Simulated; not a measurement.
Ionisation ladder of molybdenum, from Mo to Mo21+. Each ion is in the ground configuration listed by NIST, and IE = E(next ion) - E(this ion). Calculated with a radial shooting solver on a logarithmic mesh with Libxc functionals: scalar-relativistic Kohn-Sham, BLYP, spin-polarised, spherical densities, finite nucleus; open shells are filled with parallel spins first (spin-orbit coupling, left out, can overturn this in heavy ions); Fermi nuclear charge, rms radius 4.4091 fm.

| species | configuration | E (hartree) | IE, Delta-SCF (eV) | -e(HOMO) (eV) | HOMO | IE, NIST (eV) | kind | error (eV) |
|---|---|---|---|---|---|---|---|---|
| Mo | [Kr] 4d5 5s1 | -4049.23457 | 7.281 | 4.257 | 4d up | 7.092 | exp. | +0.188 |
| Mo+ | [Kr] 4d5 | -4048.96700 | 16.245 | 11.132 | 4d up | 16.2 | semi-emp. | +0.085 |
| Mo2+ | [Kr] 4d4 | -4048.37000 | 27.558 | 21.649 | 4d up | 27.1 | semi-emp. | +0.428 |
| Mo3+ | [Kr] 4d3 | -4047.35724 | 40.221 | 33.692 | 4d up | 40.3 | semi-emp. | -0.109 |
| Mo4+ | [Kr] 4d2 | -4045.87914 | 53.969 | 46.935 | 4d up | 54.42 | semi-emp. | -0.448 |
| Mo5+ | [Kr] 4d1 | -4043.89580 | 68.609 | 61.160 | 4d up | 68.827 | exp. | -0.218 |
| Mo6+ | [Kr] | -4041.37446 | 126.03 | 116.95 | 4p | 125.64 | semi-emp. | +0.4 |
| Mo7+ | [Ar] 3d10 4s2 4p5 | -4036.74303 | 144.49 | 135.24 | 4p down | 144 | exp. | +0.9 |
| Mo8+ | [Ar] 3d10 4s2 4p4 | -4031.43299 | 163.28 | 153.87 | 4p down | 164.1 | exp. | -0.8 |
| Mo9+ | [Ar] 3d10 4s2 4p3 | -4025.43257 | 187.97 | 177.89 | 4p up | 186 | semi-emp. | +1.7 |
| Mo10+ | [Ar] 3d10 4s2 4p2 | -4018.52494 | 208.38 | 198.18 | 4p up | 209 | theory | -0.9 |
| Mo11+ | [Ar] 3d10 4s2 4p1 | -4010.86721 | 228.87 | 218.69 | 4p up | 230.3 | semi-emp. | -1.4 |
| Mo12+ | [Ar] 3d10 4s2 | -4002.45630 | 280.73 | 270.14 | 4s | 279.1 | semi-emp. | +1.6 |
| Mo13+ | [Ar] 3d10 4s1 | -3992.13954 | 305.51 | 294.50 | 4s up | 302.60 | exp. | +2.9 |
| Mo14+ | [Ar] 3d10 | -3980.91215 | 543.22 | 517.98 | 3d | 544.0 | semi-emp. | -0.8 |
| Mo15+ | [Ar] 3d9 | -3960.94919 | 594.93 | 568.96 | 3d down | 591 | theory | +3.9 |
| Mo16+ | [Ar] 3d8 | -3939.08605 | 648.06 | 621.40 | 3d down | 646 | theory | +2.1 |
| Mo17+ | [Ar] 3d7 | -3915.27032 | 702.54 | 675.23 | 3d down | 702 | theory | +0.5 |
| Mo18+ | [Ar] 3d6 | -3889.45260 | 758.26 | 730.36 | 3d down | 758 | theory | +0.3 |
| Mo19+ | [Ar] 3d5 | -3861.58712 | 832.08 | 802.56 | 3d up | 829 | theory | +3.1 |
| Mo20+ | [Ar] 3d4 | -3831.00879 | 892.35 | 862.17 | 3d up | 890 | theory | +2.3 |
| Mo21+ | [Ar] 3d3 | -3798.21568 | 953.91 | 923.11 | 3d up | 953 | theory | +0.9 |

Reference values: NIST Atomic Spectra Database (exp. = measured, semi-emp. = semi-empirical, theory = theoretical value adopted there). Errors are taken from the NIST values before rounding. The ionisation energy per charge of the ion left behind rises most, in proportion, at Mo14+ ([Ar] 3d10), from 21.822 to 36.215 eV. Against the entries that are not theoretical the mean signed error is +0.4 % and the largest +2.7 %. Open shells are spherical and high-spin; term and fine-structure splittings are not resolved.

Time and hardware: 23 timed runs behind this took 0.11 to 2.9 s of wall time each (median 0.17 s), on one thread (processor not recorded).
